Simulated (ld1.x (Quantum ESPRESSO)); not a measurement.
What one change does to a pseudopotential (Po (Z = 84), TM)

polonium (Po), norm-conserving Troullier–Martins (Kleinman–Bylander form), made with ld1.x (Quantum ESPRESSO) 7.5 (PBE, scalar-relativistic). Core [Xe] 4f14 5d10, reference 6s2 6p1 (charge +3). Waves: 6s (bound): rc 1.80 bohr; 6p (bound): rc 1.85 bohr; 6d channel at 0.3 Ry: rc 1.95 bohr. Local part: the d channel. Core correction: a·sin(br)/r model core inside 1.50 bohr.

Change: all radii but the core radius scaled by about 1.39 (s 2.50, p 2.56, d 2.70 bohr).

Cutoffs: the cutoffs (Ry, on a coarse ladder) from which the occupation-weighted sum of valence levels, in a spherical-Bessel basis at the reference potential, stays within 10 and 1 mRy of its value at 400 Ry; they do not see the model core or the augmentation charge, which bear on the density cutoff. Errors are all-electron minus pseudo energies relative to the spin-unpolarised reference configuration.

Q: How do hardness, ghosts and transferability respond?

A: The potential gets softer (30 Ry and 55 Ry → 21 Ry and 30 Ry); the bound ghost in p, s disappears; of the 7 tests that both files solve, the error grows in 1 and shrinks in 6 by more than 15 % and 0.3 meV (median size 72.3 → 40.1 meV). A larger radius leaves more room for a smooth pseudo-wave, so fewer plane waves are needed.

```csv
quantity,base,changed
"cutoff, loose",30 Ry,21 Ry
"cutoff, tight",55 Ry,30 Ry
loose cutoff by channel (10 mRy a level),"s 25 Ry, p 25 Ry","s 12 Ry, p 12 Ry"
bound ghosts,"s, p",none
"error for 6s2 6p4, meV [ΔE -51.71 eV]",-125,-40
"error for 6s2 6p3, meV [ΔE -42.50 eV]",-76,-26
"error for 6s2 6p2, meV [ΔE -25.51 eV]",-21,-5.0
"error for 6s2 6p0, meV [ΔE 34.60 eV]",-72,-52
"error for 6s1 6p4, meV [ΔE -30.35 eV]",-26,-31
"error for 6s2 6p4.3, meV [ΔE -53.10 eV]",-134,-42
"error for 6s1 6p5, meV [ΔE -40.26 eV]",-57,-40
```

 A true bound ghost makes a file unfit for plane-wave use even where its test errors are small: the radial tests pick states by their node count and pass the ghost by.

Run times: two timed runs behind this needed 1.6 s of wall time each, on one thread (processor not recorded).
